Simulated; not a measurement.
Polarisabilities and homonuclear dispersion coefficients (atomic units). Calculated with a radial shooting solver on a logarithmic mesh with Libxc functionals: non-relativistic Kohn-Sham, LDA (Slater exchange, Perdew-Wang correlation), spin-polarised, spherical densities, point nucleus; open shells are filled with parallel spins first. Response by self-consistent Sternheimer equations with the Hartree and adiabatic LDA kernel. For heavy and open-shell atoms this level of theory can miss by tens of per cent. "Uncoupled" leaves out the induced potential. Quadrupole and octupole values are given only where no p, d or f shell is open. The Sternheimer factor gamma scales a distant field gradient at the nucleus by 1 - gamma.

| species | configuration | alpha1 (bohr^3) | alpha1, uncoupled | alpha2 (bohr^5) | alpha3 (bohr^7) | C6 | C8 | Sternheimer gamma | recommended alpha1 |
|---|---|---|---|---|---|---|---|---|---|
| Co | [Ar] 3d7 4s2 | 51.55 | 94.07 | - | - | 430.0 | - | - | 55 +/- 4 |
| Co+ | [Ar] 3d8 | 10.23 | 13.62 | - | - | 36.42 | - | - | - |
| Sc3+ | [Ar] | 2.171 | 3.449 | 3.684 | 13.09 | 5.756 | 57.26 | -11.2 | - |
| V+ | [Ar] 3d4 | 17.58 | 21.16 | - | - | 66.73 | - | - | - |
| Co2+ | [Ar] 3d7 | 3.686 | 4.596 | - | - | 10.54 | - | - | - |
| Ag+ | [Kr] 4d10 | 10.13 | 15.61 | 62.45 | 417.3 | 60.04 | 1340 | -26.6 | - |

Recommended values: Schwerdtfeger and Nagle, table of static dipole polarisabilities (2023 update), measured or computed.

Beside tabulated values, note that relativity, absent from the non-relativistic runs, is large for the heavy elements.

Timing: 6 timed runs behind this needed 0.44 to 1.1 s of wall time each (median 0.65 s), on one thread (processor not recorded).
